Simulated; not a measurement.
Results of a calculation; reference values are marked as such.
Species: Ge2+. Configuration: [Ar] 3d10 4s2.

Level of theory: Dirac Kohn-Sham, PBE, spin-unpolarised, spherical densities, finite nucleus; Fermi nuclear charge, rms radius 4.0742 fm (a radial shooting solver on a logarithmic mesh with Libxc functionals).

Energy parts (eV):
| part | energy |
|---|---|
| total | -57091.628 |
| kinetic | 58302.208 |
| electron-nucleus | -137190.364 |
| Hartree | 23948.845 |
| exchange-correlation | -2152.316 |

Orbitals (lengths in bohr, moments of r in powers of bohr):
[
 {"orbital": "1s1/2", "occ.": "2", "eigenvalue (eV)": "-10977.98", "<r>": "0.04700", "<r^4>": "0.00002275", "small-component weight": "1.34e-02"},
 {"orbital": "2s1/2", "occ.": "2", "eigenvalue (eV)": "-1391.215", "<r>": "0.2098", "<r^4>": "0.004689", "small-component weight": "2.59e-03"},
 {"orbital": "2p1/2", "occ.": "2", "eigenvalue (eV)": "-1239.682", "<r>": "0.1812", "<r^4>": "0.003293", "small-component weight": "2.58e-03"},
 {"orbital": "2p3/2", "occ.": "4", "eigenvalue (eV)": "-1207.805", "<r>": "0.1848", "<r^4>": "0.003516", "small-component weight": "2.53e-03"},
 {"orbital": "3s1/2", "occ.": "2", "eigenvalue (eV)": "-188.3845", "<r>": "0.6241", "<r^4>": "0.3261", "small-component weight": "5.95e-04"},
 {"orbital": "3p1/2", "occ.": "2", "eigenvalue (eV)": "-138.4206", "<r>": "0.6397", "<r^4>": "0.4037", "small-component weight": "5.44e-04"},
 {"orbital": "3p3/2", "occ.": "4", "eigenvalue (eV)": "-134.1442", "<r>": "0.6503", "<r^4>": "0.4313", "small-component weight": "5.30e-04"},
 {"orbital": "3d3/2", "occ.": "4", "eigenvalue (eV)": "-49.5387", "<r>": "0.7286", "<r^4>": "1.106", "small-component weight": "4.02e-04"},
 {"orbital": "3d5/2", "occ.": "6", "eigenvalue (eV)": "-48.9511", "<r>": "0.7337", "<r^4>": "1.139", "small-component weight": "3.97e-04"},
 {"orbital": "4s1/2", "occ.": "2", "eigenvalue (eV)": "-29.2462", "<r>": "1.942", "<r^4>": "28.82", "small-component weight": "7.90e-05"}
]

The highest occupied level is 4s1/2 at -29.246 eV. The density falls to 0.001 e/bohr^3 at r = 3.41 bohr.

Run time: the run behind this took 0.12 s (wall time) on one thread (processor not recorded).
